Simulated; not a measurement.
The mean radii <r> (bohr) of the occupied orbitals of an atom or ion are listed with their occupations. All-electron calculation, scalar-relativistic Kohn-Sham, OLYP, spin-polarised, spherical densities, finite nucleus; Fermi nuclear charge, rms radius of each element as measured or else 0.836 A^(1/3) + 0.57 fm. Program: a radial shooting solver on a logarithmic mesh with Libxc functionals.

| orbital | occ. | <r> |
|---|---|---|
| 1s | 2 | 0.01124 |
| 2s | 2 | 0.04712 |
| 2p | 6 | 0.04576 |
| 3s | 2 | 0.1222 |
| 3p | 6 | 0.1295 |
| 3d | 10 | 0.1187 |
| 4s | 2 | 0.2614 |
| 4p | 6 | 0.2875 |
| 4d | 10 | 0.2967 |
| 4f | 14 | 0.2848 |
| 5s | 2 | 0.5249 |
| 5p | 6 | 0.5994 |
| 5d | 10 | 0.6876 |
| 6s | 2 | 1.137 |
| 6p | 6 | 1.434 |
| 5f | 14 | 0.9320 |
| 7s | 2 | 2.844 |

Name the element and its charge. Open shells, if any, are filled with parallel spins first.

Answer. Z = 104, rutherfordium, charge +2: Rf2+ in [Rn] 5f14 7s2. The 1s radius gives Z: for a bare nucleus <r> = (2 gamma + 1)/(2Z) with gamma = sqrt(1 - (Z/c)^2), 0.01107 bohr for Z = 104, and screening makes it slightly larger (0.01124 here). The occupations add up to 102, and the charge is Z minus that.

Timing: the calculation behind this needed 0.25 s (wall time) on one thread (processor not recorded).
